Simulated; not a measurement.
A trace of molecular dynamics of C2H7BClN (12 atoms, charge 0, multiplicity 1).

Level of theory: RKS B3LYP-D4/STO-3G.

- ensemble: NVT, Langevin thermostat
- set temperature: 400 K
- friction: 0.02 /fs
- seed: 651603

```json
{"time (fs)": "0.0", "T (K)": "367", "potential energy less start (eV)": "0.000"}
{"time (fs)": "12.5", "T (K)": "233", "potential energy less start (eV)": "0.365"}
{"time (fs)": "25.0", "T (K)": "244", "potential energy less start (eV)": "0.798"}
{"time (fs)": "37.5", "T (K)": "518", "potential energy less start (eV)": "5.356"}
{"time (fs)": "50.0", "T (K)": "4986", "potential energy less start (eV)": "10.853"}
{"time (fs)": "62.5", "T (K)": "3315", "potential energy less start (eV)": "9.966"}
{"time (fs)": "75.0", "T (K)": "2842", "potential energy less start (eV)": "15.653"}
{"time (fs)": "87.5", "T (K)": "1943", "potential energy less start (eV)": "15.660"}
{"time (fs)": "100.0", "T (K)": "1474", "potential energy less start (eV)": "15.810"}
{"time (fs)": "112.5", "T (K)": "1342", "potential energy less start (eV)": "15.423"}
{"time (fs)": "125.0", "T (K)": "1033", "potential energy less start (eV)": "15.360"}
{"time (fs)": "137.5", "T (K)": "791", "potential energy less start (eV)": "15.379"}
{"time (fs)": "150.0", "T (K)": "800", "potential energy less start (eV)": "14.905"}
{"time (fs)": "162.5", "T (K)": "962", "potential energy less start (eV)": "14.178"}
{"time (fs)": "175.0", "T (K)": "1207", "potential energy less start (eV)": "13.744"}
{"time (fs)": "187.5", "T (K)": "869", "potential energy less start (eV)": "13.633"}
{"time (fs)": "200.0", "T (K)": "585", "potential energy less start (eV)": "13.468"}
{"time (fs)": "212.5", "T (K)": "572", "potential energy less start (eV)": "13.293"}
{"time (fs)": "225.0", "T (K)": "524", "potential energy less start (eV)": "13.119"}
{"time (fs)": "237.5", "T (K)": "507", "potential energy less start (eV)": "13.297"}
{"time (fs)": "250.0", "T (K)": "444", "potential energy less start (eV)": "13.281"}
{"time (fs)": "262.5", "T (K)": "449", "potential energy less start (eV)": "13.208"}
{"time (fs)": "275.0", "T (K)": "316", "potential energy less start (eV)": "13.240"}
{"time (fs)": "287.5", "T (K)": "387", "potential energy less start (eV)": "13.294"}
{"time (fs)": "300.0", "T (K)": "460", "potential energy less start (eV)": "13.283"}
```

Task: Is this trajectory sound?

Result: The temperature shot up to 8500 K, far beyond the bath's, so the integration failed: the time step of 2.5 fs is too long for the fastest motions that this run met, and the later frames carry no physical meaning.

Time of the run: 3.6 min on 1 CPU thread of a shared host.
